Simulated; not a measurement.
Reactions of `C=C(F)C(F)(F)F`.

Calculated with an electronic-structure code (gas phase, PBE0-D4/def2-TZVP geometries, no zero-point term in ΔE). CCSD(T)/CBS is the MP2 limit (def2-TZVPP, def2-QZVPP) plus CCSD(T) − MP2 in def2-TZVPP, frozen cores. This one scheme is used for every species. DFT in def2-TZVPP. Elements past krypton have def2 core potentials. For Sn outer-core shells are correlated without core-valence functions, which leaves a few kJ/mol of doubt a bond. Each species was taken in one conformer, which may not be the lowest.

```
                                                            reaction  CCSD(T)/CBS(def2) (kJ/mol)
`C=C(F)C(F)(F)F` + `[OH][SnH2][F]` → `[F][SnH2][O]C(F)(F)F` + `C=CF`                         -21
            `C=C(F)C(F)(F)F` + CH₃SH → `C=C(F)CS` + trifluoromethane                         -15
             `C=C(F)C(F)(F)F` + silanol → `FC(F)(F)O[SiH3]` + `C=CF`                           ?
                   `C=C(F)C(F)(F)F` + H₂ → `C=CF` + trifluoromethane                         -54
```

Task: Fill in the missing values. (An estimate is asked.)

Result: The calculation gave: `C=C(F)C(F)(F)F` + silanol → `FC(F)(F)O[SiH3]` + `C=CF`: -6.7 kJ/mol.

Largest T1 diagnostic: 0.014, for `[OH][SnH2][F]`.

Wall times of runs on species here (2 to 10 atoms): PBE0-D4/def2-TZVPP single point (10 runs), 0.05 to 6.5 s each; PBE0-D4/def2-TZVP vibrational analysis (9 runs), 0.15 s to 2.3 min each. They ran on 2 to 4 threads of various AMD EPYC, Arm Neoverse and Intel Xeon processors (where recorded). Some hosts were shared, and the program was a development build.
